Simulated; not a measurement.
The numbers below are computed, except where a source is named.
Neutral livermorium inside a hard spherical wall (all orbitals vanish at R), configuration held at [Rn] 5f14 6d10 7s2 7p4 and not refilled when levels cross. Level of theory: scalar-relativistic Kohn-Sham, LDA (Slater exchange, Perdew-Wang correlation), spin-unpolarised, spherical densities, finite nucleus; Fermi nuclear charge, rms radius 6.12 fm (estimated from 0.836 A^(1/3) + 0.57 fm) (a radial shooting solver on a logarithmic mesh with Libxc functionals). Eigenvalues in eV, with the zero of energy where the potential of the charges vanishes at infinity; a dash marks a level that is unbound or too diffuse for the functional's potential to be trusted. A positive occupied level is held by the wall or, in an anion where self-interaction has pushed it up, behind a barrier. The pressure on the wall is -dE/dV.

| R (bohr) | E (hartree) | kinetic (hartree) | e(6p) | e(6d) | e(7s) | e(7p) | e(7d, empty) | e(6f, empty) | pressure (GPa) |
|---|---|---|---|---|---|---|---|---|---|
| free | -51620.5791 | 70642.240 | -94.654 | -26.562 | -21.719 | -5.414 | - | - | 0 |
| 15 | -51620.5791 | 70642.240 | -94.654 | -26.562 | -21.719 | -5.414 | 0.898 | 2.367 | < 0.0001 |
| 10 | -51620.5787 | 70642.245 | -94.620 | -26.529 | -21.688 | -5.386 | 1.661 | 4.425 | 0.0124 |
| 8 | -51620.5741 | 70642.284 | -94.400 | -26.314 | -21.489 | -5.205 | 2.762 | 6.311 | 0.226 |
| 7 | -51620.5619 | 70642.368 | -94.013 | -25.937 | -21.146 | -4.868 | 3.973 | 7.855 | 0.997 |
| 4 | -51619.7930 | 70646.181 | -86.533 | -18.943 | -14.755 | 4.107 | 23.255 | 21.886 | 166 |
| 3 | -51616.6769 | 70660.441 | -73.100 | -6.542 | -0.967 | 26.329 | 60.689 | 41.932 | 1820 |
| 2.5 | -51610.3610 | 70687.329 | -56.530 | 10.166 | 21.347 | 61.153 | 111.40 | 67.266 | 7880 |
| 2 | -51589.4216 | 70768.703 | -21.729 | 50.741 | 84.766 | 153.24 | 230.30 | 126.19 | 43900 |
| 1.5 | -51502.3299 | 71074.305 | 78.408 | 179.82 | 307.02 | 440.63 | 565.53 | 298.18 | 365000 |

Timing: 10 timed runs behind this took 0.17 to 0.2 s of wall time each (median 0.18 s), on one thread (processor not recorded).
